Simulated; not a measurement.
Series W(S)2X2: PBE-D4/def2-SVP single points on relaxed structures, gas phase. Core potentials for W, no spin–orbit coupling. Names give formal oxidation states. The structures are stationary points that may keep the symmetry of their start. Remarks come from the PBE and PBE0 runs and from stability tests at other levels; not every state was tested.

```tsv
species	atoms	state	geometry	HOMO (eV)	LUMO (eV)	gap (eV)	point group (within 0.1 Å)	remarks
WS2F2	5	singlet	PBE-D4/def2-SVP	-6.69	-4.04	2.65	C2v	–
WS2(OH)2 (WS2O2H2)	7	singlet	r2SCAN-D4/def2-SVP	-6.07	-3.25	2.82	C2	–
WS2(NH2)2 (WS2N2H4)	9	singlet	PBE-D4/def2-SVP	-5.86	-3.14	2.72	C2v	–
WS2(SMe)2 (C2H6S4W)	13	singlet	PBE-D4/def2-SVP	-6.11	-3.63	2.48	–	restricted SCF unstable in HF
WS2(OMe)2 (C2H6O2S2W)	13	singlet	PBE-D4/def2-SVP	-5.71	-2.97	2.74	–	–
WS2(NMe2)2 (C4H12N2S2W)	21	singlet	PBE-D4/def2-SVP	-5.31	-3.01	2.31	–	–
```

The gap (eV) runs from 2.31 (WS2(NMe2)2) to 2.82 (WS2(OH)2).

Run times: 18 of the runs behind this took 1 s to 1.9 min of wall time each (median 5.5 s), on 2 to 4 threads of various AMD EPYC, Arm Neoverse and Intel Xeon processors, plus one NVIDIA H100 GPU for 4 of the runs. Shared hosts and GPUs; development build.
